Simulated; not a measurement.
The numbers below are computed, except where a source is named.
Species: Rn2+. Configuration: [Hg] 6p4. Code: a radial shooting solver on a logarithmic mesh with Libxc functionals. Model: scalar-relativistic Kohn-Sham, PBE, spin-polarised, spherical densities, point nucleus; open shells are filled with parallel spins first (spin-orbit coupling, left out, can overturn this in heavy ions).

Unscreened Slater integrals over Kohn-Sham orbitals (eV). They are taken over the spin-up orbitals. Empty in this configuration: 7s.

| integral | value |
|---|---|
| F0(6p,6p) | 10.944 |
| F2(6p,6p) | 6.0106 |
| F0(6p,6s) | 11.972 |
| G1(6p,6s) | 7.4994 |
| F0(6p,5d) | 13.369 |
| F2(6p,5d) | 4.3633 |
| G1(6p,5d) | 1.4832 |
| G3(6p,5d) | 1.3370 |
| F0(6p,7s) | 7.0521 |
| G1(6p,7s) | 0.84966 |
| F0(6s,6s) | 13.522 |
| F0(6s,5d) | 15.950 |
| G2(6s,5d) | 3.0425 |
| F0(6s,7s) | 7.2746 |
| G0(6s,7s) | 0.38446 |
| F0(5d,5d) | 22.803 |
| F2(5d,5d) | 12.039 |
| F4(5d,5d) | 8.1226 |
| F0(5d,7s) | 7.6550 |
| G2(5d,7s) | 0.36977 |
| F0(7s,7s) | 5.8852 |

Derived for the open shells (J is the average intra-shell exchange parameter used in DFT+U). 6p: J = F2/5 = 1.202 eV.

Timing: the calculation behind this needed 0.28 s (wall time) on one thread (processor not recorded).
